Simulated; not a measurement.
**Cost against result**

The pair of Li⁺ (SMILES [Li+], atom 1) and C2H6O (SMILES CCO, atoms 2–10), both closed shells, in one local arrangement (a lower one may exist), relaxed at PBE0-D4/def2-TZVP:

Li1  (-0.047, -0.167, -2.919)
C2  (0.102, -0.407, 1.113)
C3  (0.314, 0.474, -0.085)
O4  (-0.533, 0.067, -1.204)
H5  (0.760, -0.083, 1.921)
H6  (0.325, -1.451, 0.889)
H7  (-0.924, -0.334, 1.484)
H8  (1.338, 0.403, -0.458)
H9  (0.100, 1.522, 0.132)
H10  (-1.434, -0.022, -0.872)
(Å)

Interaction energies are counterpoise-corrected; the time is that of the whole pair.

Computed with an electronic-structure code (basis: as named in each row); correlated methods freeze the cores. The outer core shell of Li, Na, Mg and K is correlated. B3LYP uses VWN-RPA correlation. Extrapolation: Hartree–Fock as exp(−7.88 √X), correlation as X^−2.97.

Times are rough, for one single point on 4 threads of a shared host (Intel Xeon Platinum 8488C).

The estimate by CCSD(T) at an estimated basis limit (MP2 extrapolated from triple and quadruple zeta, plus CCSD(T) − MP2 in triple zeta) is -168.0 kJ/mol.

| method | basis | time (s) | interaction energy (kJ/mol) | method less estimate |
| --- | --- | --- | --- | --- |
| HF | STO-3G | under 1 | -212.3 | -44.3 |
| PBE-D4 | STO-3G | under 1 | -234.0 | -65.9 |
| SPW92 | def2-SVP | under 1 | -185.4 | -17.4 |
| B3LYP-D4 | 6-31G | under 1 | -204.5 | -36.4 |
| PBE-D4 | def2-SVP | under 1 | -175.6 | -7.5 |
| PBE0-D4 | def2-SVP | under 1 | -178.8 | -10.7 |
| PBE-D4 | def2-TZVPPD | 1 | -168.7 | -0.6 |
| CCSD(T) | def2-SVP | 1 | -167.4 | 0.7 |
| revPBE-D4 | def2-TZVPPD | 1 | -163.4 | 4.6 |
| BLYP-D4 | def2-TZVPPD | 1 | -171.0 | -2.9 |
| PBE0-D4 | def2-TZVPPD | 1 | -172.5 | -4.4 |
| B3LYP-D4 | def2-TZVPPD | 1 | -175.2 | -7.1 |
| HSE06-D4 | def2-TZVPPD | 1 | -172.3 | -4.3 |
| wB97M-V | def2-SVP | 2 | -177.3 | -9.3 |
| r2SCAN-D4 | def2-TZVPPD | 2 | -163.2 | 4.9 |
| B2PLYP | def2-TZVPPD | 3 | -171.4 | -3.4 |
| wB97X-V | def2-TZVPPD | 3 | -169.8 | -1.8 |
| B97M-V | def2-TZVPPD | 4 | -164.9 | 3.1 |
| wB97M-V | def2-TZVPPD | 4 | -170.1 | -2.1 |
| MP2 | def2-QZVPPD | 12 | -166.9 | 1.2 |
| CCSD(T) | def2-TZVPPD | 37 | -163.4 | 4.6 |

T1 diagnostic: at most 0.011.
